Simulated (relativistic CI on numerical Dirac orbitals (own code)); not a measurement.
Hyperfine structure of Pa13+, mass number 231

Computed by Dirac-Coulomb-Breit CI, separate exchange-only KLI orbitals for each configuration, a model potential for QED, unscaled Slater integrals (own radial code, finite nucleus).

Configuration list (outside the closed core [Kr] 4d10 4f14 5s2): 5p6 5d10, 5p6 5d9 5f, 5p6 5d9 6s, 5p6 5d9 6p, 5p6 5d9 5g, 5p5 5d10 5f, 5p6 5d9 6d, 5p6 5d9 7s, 5p5 5d10 5g, 5p6 5d9 7p. Double excitations out of closed p, d and f shells are left out; levels of such configurations are missing from the list, as are those of other unlisted configurations, and high levels can miss mixing partners.

Nuclear spin I = 3/2, μ = 1.99 μN, Q = -1.72 b (tables of Stone and Pyykkö). The electronic factors are computed for point nuclear moments, without core polarisation or the Bohr-Weisskopf and QED corrections.

```tsv
Level	E (cm⁻¹)	A (GHz)	B (GHz)
5p6 5d9 6s 3D_3	546617	70.97	13.2
5p6 5d9 6s 1D_2	553597	-59.54	9.91
5p6 5d9 6s 3D_1	610467	-84.73	6.12
5p6 5d9 6s 3D_2	615709	108.3	12.8
5p6 5d9 6p 3P°_2	727634	-15.03	6.95
5p6 5d9 5f 3P°_1	786276	-0.04784	-1.59
5p6 5d9 6p 3F°_2	791149	38.59	8.88
5p6 5d9 5f 3P°_2	802156	1.022	-3.03
```

Levels with J = 0, under 50 % of one LS term, or S terms without an open s electron are left out. Small factors come from cancelling terms and can be off by tens of per cent or more.

At this charge transitions that keep the count of f electrons are usually good to a few per cent. Levels and lines within the n = 5 or 6 shells can be off by up to 10 % or somewhat more, and those that change n by about 2 %, since core polarisation is missing. Levels that differ in their count of f electrons can be misplaced by several ten thousand cm⁻¹, since the correlation energy of f electrons is missing or only estimated; rates across such gaps can be off by orders of magnitude.

**Question.** Give the hyperfine levels of 5p6 5d9 6s 3D_3 relative to its centre of gravity.

**Answer.** With K = F(F + 1) − I(I + 1) − J(J + 1), E = AK/2 + B[¾K(K + 1) − I(I + 1)J(J + 1)]/[2I(2I − 1)J(2J − 1)]: F = 3/2: -417.9, F = 5/2: -250.4, F = 7/2: -6.586, F = 9/2: 322.7 GHz.

LS names give the leading component of a level, which can be under half, so a name can repeat, a term be missing and a line seem to break the LS rules.

Cost: the calculation behind this took 1 s of wall time on one thread of Intel Xeon Platinum 8488C (Sapphire Rapids). The host was shared with other jobs.
